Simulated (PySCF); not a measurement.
C2H7F2NSi (SMILES CN[Si](C)(F)F), singlet, geometry from GFN2-xTB; PBE0/6-31G run with PySCF.

This input is right and runs as meant.

PySCF was given this input:
```python
from pyscf import gto, scf, dft

mol = gto.Mole()
mol.atom = '''
    C    -2.02877483   -1.15631481   -0.59045311
    N    -1.12269342   -0.04389689   -0.77545399
    Si    0.32703403    0.20540798    0.08485809
    C     1.72799337   -1.05597107   -0.00759350
    F     0.83739770    1.65030676   -0.38661483
    F    -0.05509926    0.41769281    1.62911870
    H    -1.78795461   -2.00236491   -1.24278265
    H    -1.97164159   -1.48836908    0.44310654
    H    -3.05151609   -0.83838918   -0.79676130
    H    -1.21420347    0.38029210   -1.68532957
    H     1.39083638   -2.04763903    0.28119223
    H     2.13668298   -1.12832790   -1.01152535
    H     2.54217667   -0.78191620    0.65800958
'''
mol.basis = '6-31g'
mol.verbose = 3
mol.build()

mf = dft.RKS(mol)
mf.xc = 'pbe0'
mf.kernel()
```

It converges to -623.88116 Eh.

Edit:
```diff
 mf = dft.RKS(mol)
-mf.xc = 'pbe0'
+mf.xc = '0.25*HF + PBE, PBE'
 mf.kernel()
```

### Question
What does the program do after this edit?

### Answer
The exchange weights add up to more than one. The run ends without an error, but with the wrong result: -638.93749 Eh against -623.88116 Eh for the correct input (-15.06 Eh). Signs: functional in use 0.25*HF + PBE, PBE in place of pbe0.

Edit:
```diff
 mf = dft.RKS(mol)
-mf.xc = 'pbe0'
+mf.xc = '0.25*HF + 0.75*PBE + PBE'
 mf.kernel()
```

### Question
What happens when this is run?

### Answer
The text has no comma between exchange and correlation. The run ends without an error, but with the wrong result: -686.59174 Eh against -623.88116 Eh for the correct input (-62.71 Eh). Signs: functional in use 0.25*HF + 0.75*PBE + PBE in place of pbe0.
